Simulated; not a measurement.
Q: The mean radii <r> (bohr) of the occupied orbitals of an atom or ion are listed with their occupations. Method: scalar-relativistic Kohn-Sham, PBE, spin-polarised, spherical densities, finite nucleus; Fermi nuclear charge, rms radius of each element as measured or else 0.836 A^(1/3) + 0.57 fm; computed with a radial shooting solver on a logarithmic mesh with Libxc functionals.

orbital  occ.      <r>
1s down     1  0.01105
1s up       1  0.01105
2s up       1  0.04635
2s down     1  0.04635
2p up       3  0.04520
2p down     3  0.04520
3s up       1   0.1202
3s down     1   0.1202
3p up       3   0.1279
3p down     3   0.1279
3d up       5   0.1173
3d down     5   0.1173
4s up       1   0.2572
4s down     1   0.2572
4p up       3   0.2835
4p down     3   0.2835
4d up       5   0.2927
4d down     5   0.2927
4f up       7   0.2805
4f down     7   0.2805
5s up       1   0.5155
5s down     1   0.5155
5p up       3   0.5894
5p down     3   0.5895
5d up       5   0.6747
5d down     5   0.6745
6s up       1    1.112
6s down     1    1.108
6p up       3    1.419
6p down     3    1.409
5f up       7   0.9023
5f down     7   0.8961
7s up       1    3.084
7s down     1    3.206
6d up       3    2.519

Name the element and its charge. Open shells, if any, are filled with parallel spins first.

A: Z = 105, dubnium, charge 0: Db in [Rn] 5f14 6d3 7s2. The 1s radius gives Z: for a bare nucleus <r> = (2 gamma + 1)/(2Z) with gamma = sqrt(1 - (Z/c)^2), 0.01088 bohr for Z = 105, and screening makes it slightly larger (0.01105 here). The occupations add up to 105, and the charge is Z minus that.

Time and hardware: the calculation behind this took 2.9 s of wall time on one thread (processor not recorded).
